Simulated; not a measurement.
Reactions of CH9AlOSi2 (`[CH3][Al]([SiH3])[O][SiH3]`).

Calculated with an electronic-structure code (gas phase, PBE0-D4/def2-TZVP geometries, no zero-point term in ΔE). CBS: MP2 limit from def2 TZ/QZ plus the TZ coupled-cluster correction, frozen cores. This one scheme is used for every species. DFT in def2-TZVPP. B3LYP here is the variant with VWN-RPA as its local correlation; programs differ in this. Elements past krypton have def2 core potentials. For Ga, Ge, Sn outer-core shells are correlated without core-valence functions, which leaves a few kJ/mol of doubt a bond. Scalar relativity is left out up to krypton. One conformer a species, not always the lowest.

```tsv
reaction	CCSD(T)/CBS(def2) (kJ/mol)
`[CH3][Al]([SiH3])[O][SiH3]` + `FCS` → `FCS[SiH3]` + `[CH3][Al]([OH])[SiH3]`	?
`[CH3][Al]([SiH3])[O][SiH3]` + `[NH2][GaH][SiH3]` → `[SiH3][NH][GaH][SiH3]` + `[CH3][AlH][O][SiH3]`	?
`[CH3][Al]([SiH3])[O][SiH3]` + `C=[CH][AlH][F]` → `C=[CH][Al]([CH3])[SiH3]` + `[F][AlH][O][SiH3]`	4
`[CH3][Al]([SiH3])[O][SiH3]` + `[OH][GeH2][SiH3]` → `[CH3][Al]([SiH3])[SiH3]` + `[OH][GeH2][O][SiH3]`	114
`[CH3][Al]([SiH3])[O][SiH3]` + `[F][GeH]([F])[F]` → `[F][Ge]([F])([F])[SiH3]` + `[CH3][Al]([OH])[SiH3]`	82
`[CH3][Al]([SiH3])[O][SiH3]` + `N[Si](N)(O)O` → `[CH3][Al]([OH])[SiH3]` + `N[Si](N)(O)O[SiH3]`	?
`[CH3][Al]([SiH3])[O][SiH3]` + `[NH2][Sn][OH]` → `[NH2][Sn][O][SiH3]` + `[CH3][AlH][O][SiH3]`	-103
`[CH3][Al]([SiH3])[O][SiH3]` + `C[SiH](N)[AlH2]` → `[CH3][Al]([AlH2])[SiH3]` + `C[SiH](N)O[SiH3]`	19
`[CH3][Al]([SiH3])[O][SiH3]` + `[OH][Ga]([F])[F]` → `C[O][Ga]([F])[F]` + `[SiH3][O][AlH][SiH3]`	111
`[CH3][Al]([SiH3])[O][SiH3]` + `OCBO[SiH3]` → `[CH3][Al]([SiH3])[CH2]O` + `[SiH3]OBO[SiH3]`	43
```

Task: Fill in the missing values. (An estimate is asked.)

Result: the program gave: `[CH3][Al]([SiH3])[O][SiH3]` + `FCS` → `FCS[SiH3]` + `[CH3][Al]([OH])[SiH3]`: +55.6 kJ/mol; `[CH3][Al]([SiH3])[O][SiH3]` + `[NH2][GaH][SiH3]` → `[SiH3][NH][GaH][SiH3]` + `[CH3][AlH][O][SiH3]`: -47.0 kJ/mol; `[CH3][Al]([SiH3])[O][SiH3]` + `N[Si](N)(O)O` → `[CH3][Al]([OH])[SiH3]` + `N[Si](N)(O)O[SiH3]`: +2.1 kJ/mol.

Largest T1 diagnostic: 0.017, for `[NH2][Sn][OH]`.

Wall-clock times of runs on species here (5 to 14 atoms): PBE0-D4/def2-TZVPP single point (28 runs), 0.95 to 7 s each on 2 to 4 threads, plus one NVIDIA H100 GPU for 3 of the runs; PBE0-D4/def2-TZVP vibrational analysis (18 runs), 26 s to 5.2 min each on 2 to 4 threads, plus one NVIDIA H100 GPU for one of the runs. They ran on various AMD EPYC, Arm Neoverse and Intel Xeon processors (where recorded). Some hosts and some GPUs were shared with other jobs. The program was a development build.
